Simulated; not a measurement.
Total energies of fac-W(N2)3(CO)3 (WC₃N₆O₃) from the program at PBE0-D4/def2-TZVP, gas phase (1 Eh = 27.2114 eV = 2625.5 kJ/mol). The reference geometry is relaxed at PBE-D4/def2-SVP.

```tsv
state	geometry	energy (Eh)
charge 0 singlet	reference	-735.31515
charge 1 doublet	reference	-735.01049
charge 1 doublet	relaxed at PBE-D4/def2-SVP	-735.02038
charge -1 doublet	reference	-735.34194
charge 0 triplet	relaxed at PBE-D4/def2-SVP	-735.22564
```

In the def2 sets W takes a core potential; there is no spin–orbit coupling. Single mean-field runs in def2-TZVP are fitted with def2-universal-jkfit.

Question: Work out the vertical ionisation energy to the doublet.

Answer: E(charge 1 doublet) − E(charge 0 singlet) = -735.01049 − (-735.31515) = 0.30466 Eh = 8.29 eV. For comparison, −ε of the highest occupied level is 6.79 eV at this level, 1.50 eV less.

Question: Work out the vertical electron affinity, to the doublet.

Answer: E(charge 0 singlet) − E(charge -1 doublet) = -735.31515 − (-735.34194) = 0.02679 Eh = 0.73 eV. The basis lacks diffuse functions, which makes affinities too small.

Question: Give the fundamental gap IE − EA, the Mulliken electronegativity (IE + EA)/2 and the hardness (IE − EA)/2.

Answer: From the values in Eh: IE − EA = 0.30466 − 0.02679 = 0.27787 Eh = 7.56 eV; (IE + EA)/2 = 4.51 eV; (IE − EA)/2 = 3.78 eV. The HOMO–LUMO gap of the same run is 4.55 eV, 3.01 eV smaller than the fundamental gap.

Question: How much does the charge 1 doublet relax, and what is the adiabatic ionisation energy?

Answer: Relaxation: -735.01049 − (-735.02038) = 0.00989 Eh = 0.27 eV. Adiabatic ionisation energy: 0.29477 Eh = 8.02 eV, without zero-point energy. 

Question: Which of the charge 0 states is lowest, and how far above it are the others?

Answer: The singlet. triplet: -735.22564 − (-735.31515) = 0.08951 Eh = 235.0 kJ/mol. A quintet, which d6 allows, wasn't run and may lie lower. The triplet differs in its bonds from the reference.

At PBE0-D4/def2-TZVP the highest occupied level of the charge -1 doublet lies above zero (up to 0.83 eV). By energy differences its removal costs 0.73 eV (vertical, to the charge 0 singlet, at PBE0-D4/def2-TZVP); self-interaction error and the lack of diffuse functions both raise the level.

Timing: 5 timed runs behind this (PBE0-D4/def2-TZVP single point; inputs of 13 atoms) took 4.7 to 12 s of wall time each (median 6.5 s), on one NVIDIA H100 GPU, with 2 threads of AMD EPYC 7R13. Launch command: `dft run in.yaml --threads 2 --pin off --events-out ev --progress --plain --max-ram 32768MiB --backend cuda --devices 0, --max-vram 18GiB`. The hosts and some GPUs were shared with other jobs. The program was a development build.
